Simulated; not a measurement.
Reactions of CH$_{6}$SiZn, SMILES `[SiH3][CH2][ZnH]`.

Computed with an electronic-structure code on PBE0-D4/def2-TZVP structures; ΔE is electronic, products minus reactants. CBS: MP2 limit from def2 TZ/QZ plus the TZ coupled-cluster correction, frozen cores. This one scheme is used for every species. Functionals use def2-TZVPP. For Br, Ge, Sc outer-core shells are correlated without core-valence functions, which leaves a few kJ/mol of doubt a bond. Scalar relativity is left out up to krypton. One conformer a species, not always the lowest.

| reaction | CCSD(T)/CBS(def2) (kJ/mol) |
| --- | --- |
| `[SiH3][CH2][ZnH]` + `[OH][Sc]([F])[O][SiH3]` → `[F][Sc]([O][SiH3])[O][SiH3]` + `[CH3][ZnH]` | ? |
| `[SiH3][CH2][ZnH]` + `CC` → `C[CH2][ZnH]` + `C[SiH3]` | 30 |
| `[SiH3][CH2][ZnH]` + `C[BH][GeH2][Cl]` → `C[BH][ZnH]` + `[SiH3][CH2][GeH2][Cl]` | 29 |
| `[SiH3][CH2][ZnH]` + HBr → `[ZnH][Br]` + `C[SiH3]` | -165 |
| `[SiH3][CH2][ZnH]` + `SSS` → `[SiH3]CSSS` + `[ZnH2]` | ? |
| `[SiH3][CH2][ZnH]` + `FCOB[SiH3]` → `[SiH3]BO[SiH3]` + `FC[CH2][ZnH]` | -98 |
| `[SiH3][CH2][ZnH]` + `NCF` → `FC[NH][ZnH]` + `C[SiH3]` | -25 |
| `[SiH3][CH2][ZnH]` + `C[SiH2][NH][AlH2]` → `C[SiH2][NH][ZnH]` + `[AlH2][CH2][SiH3]` | 55 |
| `[SiH3][CH2][ZnH]` + `BC(C)C` → `BC(C)[SiH3]` + `C[CH2][ZnH]` | ? |
| `[SiH3][CH2][ZnH]` + `CCl` → `Cl[CH2][ZnH]` + `C[SiH3]` | 16 |

(1) Fill in the missing values. (Estimate.)

Largest T1 diagnostic: 0.016, for `[ZnH2]`.

Answers

(1) The calculation gave: `[SiH3][CH2][ZnH]` + `[OH][Sc]([F])[O][SiH3]` → `[F][Sc]([O][SiH3])[O][SiH3]` + `[CH3][ZnH]`: -101.3 kJ/mol; `[SiH3][CH2][ZnH]` + `SSS` → `[SiH3]CSSS` + `[ZnH2]`: +42.1 kJ/mol; `[SiH3][CH2][ZnH]` + `BC(C)C` → `BC(C)[SiH3]` + `C[CH2][ZnH]`: +16.6 kJ/mol.

Wall times of runs on species here (2 to 13 atoms): PBE0-D4/def2-TZVPP single point (27 runs), 0.5 to 10 s each on 2 to 4 threads; PBE0-D4/def2-TZVP vibrational analysis (21 runs), 3.5 s to 5.3 min each on 2 to 4 threads, plus one NVIDIA H100 GPU for one of the runs. They ran on various AMD EPYC, Arm Neoverse and Intel Xeon processors (where recorded). Some hosts and some GPUs were shared, so the times are rough. The program was a development build.
